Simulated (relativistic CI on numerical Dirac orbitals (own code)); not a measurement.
## Sensitivity of the levels of Rg94+ to α and to the nuclear radius

Calculated at this level of theory: Dirac-Coulomb-Breit CI, orbitals from a KLI potential per configuration, derivatives by finite differences, unscaled Slater integrals, QED left out (own radial code, finite nucleus).

Configurations in the expansion (outside the closed core [Ne]): 3s2 3p5, 3s2 3p4 3d, 3s 3p6, 3s 3p5 3d, 3s 3p4 3d2, 3p6 3d, 3p5 3d2, 3p4 3d3. Double excitations out of closed p, d and f shells are left out; levels of such configurations are missing from the list, as are those of other unlisted configurations, and high levels can miss mixing partners.

With x = (α/α₀)² − 1 an excitation energy changes as ω = ω₀ + qx; K = 2q/ω₀ is the relative enhancement. Terms are leading LS components, so labels can repeat. The field-shift factor is F = δν/δ⟨r²⟩ for the transition from the lowest level.

Lowest level 3s2 3p5 2P°_3/2.

```tsv
Level	ω₀ (cm⁻¹)	q (cm⁻¹)	K	F (GHz/fm²)
3s2 3p4 3d 2D_3/2	3261294	448300	0.275	705
3s2 3p4 3d 4D_5/2	3354202	437500	0.261	719
3s2 3p4 3d 2F_7/2	3361318	406700	0.242	727
3s2 3p4 3d 4P_1/2	3368426	454400	0.27	666
3s2 3p4 3d 2D_3/2	3669464	462500	0.252	763
3s2 3p4 3d 2F_7/2	7381063	4.763e+06	1.29	1780
3s2 3p4 3d 4F_9/2	7398021	4.747e+06	1.28	1820
3s2 3p4 3d 2P_1/2	7546485	4.811e+06	1.27	1610
3s2 3p4 3d 2D_5/2	7814965	4.808e+06	1.23	1810
3s2 3p4 3d 2P_3/2	7915228	4.82e+06	1.22	1820
3s2 3p4 3d 2D_5/2	7974647	4.823e+06	1.21	1760
3s2 3p5 2P°_1/2	22576494	3.955e+07	3.5	-69700
3s 3p6 2S_1/2	25534861	3.996e+07	3.13	-171000
```

At this charge energies of transitions that change n are usually good to better than 1 %, and those within a shell (Δn = 0) to a few per cent.
